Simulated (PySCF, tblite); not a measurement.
Isomers of C4H6NSi (doublet state), one GFN2-xTB conformer each. Single-point energies are computed at B3LYP/pcH-1 (PySCF, gas phase, no added dispersion term), electronic only. GFN2-xTB treats the open shell by occupation alone, and not every SCF solution was tested for stability.

Question: Rank them by B3LYP/pcH-1 energy, lowest first (kJ/mol).
A. `N#C[Si@H]1[CH]CC1` [radical]
B. `[NH:1][SiH:2]1[CH:3]=[CH:4][CH:5]=[CH:6]1` (doublet state) with H–N1–Si2–C3 -134°

Answer: A (0.0), B (47.8).

As drawn, the lower has a four-membered ring, which the higher lacks; the higher has an N–H bond, which the lower lacks. GFN2-xTB itself gives, in the same order: 68.4, 0.0. GFN2-xTB puts [NH][SiH]1C=CC=C1 lowest instead.

What happens when harmonic zero-point energies from GFN2-xTB frequencies are added?

```json
{"SMILES": "N#C[Si@H]1[CH]CC1", "ZPE (kJ/mol)": "221.4", "electronic (kJ/mol)": "0.0", "with ZPE (kJ/mol)": "0.0"}
{"SMILES": "[NH][SiH]1C=CC=C1", "ZPE (kJ/mol)": "220.5", "electronic (kJ/mol)": "47.8", "with ZPE (kJ/mol)": "46.9"}
```

The zero-point energies span 0.9 kJ/mol. The order is unchanged.

Wall times with 12 atoms in the input: PySCF (2 runs), 41 to 45 s each. They ran on one thread of Arm Neoverse V1 or Arm Neoverse V2. The times give a sense of scale. The hosts were shared with other jobs, which can slow a run.
